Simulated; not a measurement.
A set of 12 reactions (ligand exchange), with CCSD(T)/CBS values in kJ/mol:

```tsv
reaction	ΔE
`CO[Si](C)(N)Cl` + H–F → `CO[Si](C)(N)F` + HCl	-43.3
`C[SiH2][SiH](O)Cl` + NH₃ → `C[SiH2][SiH](N)O` + HCl	50.1
`N#C[SiH2]P` + `CCN[SiH3]` → `CCN([SiH3])P` + `N#C[SiH3]`	31.1
`O[SiH2]SBF` + `[OH][GeH3]` → `FB[O][GeH3]` + `O[SiH2]S`	-81.6
`[CH3][GeH]([OH])[F]` + H–F → `[CH3][GeH]([F])[F]` + H₂O	-27.6
`[NH]=[Mo](=[NH])([OH])[F]` + NH₃ → `[NH]=[Mo](=[NH])([NH2])[OH]` + H–F	52.3
`OBC(F)Cl` + `NCS` → `OBNCS` + `FCCl`	-113.3
`C=NBC` + `O[SiH](O)F` → `CBO[SiH](O)F` + `C=N`	-29.1
`[SiH3][Al]1[CH2][SiH2]1` + `F[SiH2]P` → `F[SiH2]P[SiH3]` + `[CH2]1[AlH][SiH2]1`	-11.1
`[CH3][GeH2][SiH2]Cl` + `C=N` → `C=[N][GeH2][CH3]` + `[SiH3]Cl`	12.0
`CCNBN` + `O[SiH3]` → `NBO[SiH3]` + `CCN`	-23.9
`B[SiH](F)Br` + CH₃NH₂ → `CN[SiH](F)Br` + BH₃	-97.6
```

Gas-phase electronic energies from the program, PBE0-D4/def2-TZVP geometries. CCSD(T)/CBS is the MP2 limit (def2-TZVPP, def2-QZVPP) plus CCSD(T) − MP2 in def2-TZVPP, frozen cores. This one scheme is used for every species. DFT in def2-TZVPP. def2 core potentials past Kr. For Br, Ge, Mo outer-core shells are correlated without core-valence functions, which leaves a few kJ/mol of doubt a bond. Scalar relativity is left out up to krypton. One conformer a species, not always the lowest. Close contacts that the SMILES don't draw, and that count in the energies: Br···B 2.66 Å in `B[SiH](F)Br`.

**Question.** Give the mean, mean absolute and largest difference (level minus CCSD(T)/CBS, kJ/mol) for: PBE-D4, B2PLYP, PBE, r2SCAN, HF/def2-TZVPP, MP2/def2-TZVPP, CCSD/def2-TZVPP, CCSD(T)/def2-TZVPP, HF/def2-QZVPP, MP2/def2-QZVPP, SCS-MP2/def2-QZVPP, HF/CBS(def2), MP2/CBS(def2), CCSD/CBS(def2). (Estimate.)

**Answer.** The calculation gave: 
| level | mean | mean absolute | largest |
| --- | --- | --- | --- |
| PBE-D4 | 9.4 | 10.1 | 31.2 |
| B2PLYP | -0.3 | 4.3 | 12.3 |
| PBE | 10.2 | 11.0 | 34.9 |
| r2SCAN | 4.7 | 7.0 | 19.2 |
| HF/def2-TZVPP | -8.7 | 12.4 | -27.4 |
| MP2/def2-TZVPP | -2.1 | 3.8 | -9.2 |
| CCSD/def2-TZVPP | -2.4 | 3.6 | -7.9 |
| CCSD(T)/def2-TZVPP | -1.3 | 2.3 | -4.7 |
| HF/def2-QZVPP | -9.5 | 13.1 | -28.8 |
| MP2/def2-QZVPP | -1.7 | 4.3 | -8.3 |
| SCS-MP2/def2-QZVPP | -3.4 | 3.9 | -11.0 |
| HF/CBS(def2) | -9.6 | 13.2 | -29.0 |
| MP2/CBS(def2) | -0.9 | 4.9 | -8.8 |
| CCSD/CBS(def2) | -1.1 | 1.7 | -4.3 |

The largest T1 diagnostic in the set is 0.022, for `[NH]=[Mo](=[NH])([OH])[F]` (customary mark 0.02).

CCSD(T)/CBS is a level of theory with its own doubt, and the functionals carry their triple-zeta basis error, so these figures describe this set and don't rank the functionals.

Wall times of runs on species here (2 to 15 atoms): PBE-D4/def2-TZVPP single point (43 runs), 0.2 to 12 s each on 2 to 4 threads, plus one NVIDIA H100 GPU for 3 of the runs; CCSD(T)/def2-QZVPP single point (11 runs), 0.75 to 58 s each on 2 to 4 threads, plus one NVIDIA H100 GPU for one of the runs; PBE0-D4/def2-TZVP relaxation (42 runs), 0.65 s to 2.3 min each on 2 to 4 threads, plus one NVIDIA H100 GPU for 3 of the runs; PBE0-D4/def2-TZVP vibrational analysis (32 runs), 0.8 s to 5 min each on 2 to 4 threads. They ran on various AMD EPYC, Arm Neoverse and Intel Xeon processors (where recorded). Some hosts and some GPUs were shared, and the program was a development build.
